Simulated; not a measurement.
Species: Fr2+. Configuration: [Hg] 6p4 7d1 (not the ground configuration). Calculated with a radial shooting solver on a logarithmic mesh with Libxc functionals: scalar-relativistic Kohn-Sham, SCAN, spin-unpolarised, spherical densities, finite nucleus; meta-GGA in the generalised Kohn-Sham scheme; Fermi nuclear charge, rms radius 5.6951 fm.

Radial electron density D(r) = 4 pi r^2 rho(r):

| r (bohr) | D(r) (e/bohr) |
|---|---|
| 0.002606 | 54.90 |
| 0.003059 | 64.90 |
| 0.003618 | 76.23 |
| 0.00428 | 87.94 |
| 0.005063 | 99.36 |
| 0.005989 | 109.6 |
| 0.007085 | 117.6 |
| 0.008314 | 122.3 |
| 0.009835 | 123.6 |
| 0.01163 | 121.1 |
| 0.01376 | 116.1 |
| 0.01628 | 111.1 |
| 0.01926 | 109.1 |
| 0.02278 | 113.5 |
| 0.02673 | 124.7 |
| 0.03163 | 141.9 |
| 0.03741 | 158.9 |
| 0.04426 | 167.9 |
| 0.05235 | 163.8 |
| 0.06193 | 149.2 |
| 0.07267 | 135.5 |
| 0.08597 | 133.1 |
| 0.1017 | 145.1 |
| 0.1203 | 158.6 |
| 0.1423 | 154.6 |
| 0.1683 | 129.3 |
| 0.1975 | 102.8 |
| 0.2337 | 93.93 |
| 0.2764 | 104.4 |
| 0.327 | 111.4 |
| 0.3868 | 96.86 |
| 0.4576 | 68.24 |
| 0.537 | 45.99 |
| 0.6352 | 35.49 |
| 0.7514 | 31.85 |
| 0.8889 | 26.92 |
| 1.052 | 19.36 |
| 1.244 | 12.65 |
| 1.471 | 8.505 |
| 1.727 | 6.163 |
| 2.043 | 4.314 |
| 2.416 | 2.596 |
| 2.858 | 1.221 |
| 3.381 | 0.4184 |
| 4 | 0.1137 |
| 4.694 | 0.09301 |
| 5.552 | 0.1669 |
| 6.568 | 0.2137 |
| 7.77 | 0.1809 |
| 9.191 | 0.09609 |
| 10.87 | 0.03051 |
| 12.76 | 0.006136 |
| 15.09 | 0.0006411 |

D(r) has 5 maxima, at r = 0.00953, 0.0457, 0.127, 0.322, 6.67 bohr, and minima at 0.0188, 0.0813, 0.228, 4.40 bohr, inside which lie 1.85, 10.94, 30.09, 84.09 electrons.

The calculation behind this took 0.16 s on one thread of Arm Neoverse V2. The host was shared with other jobs.
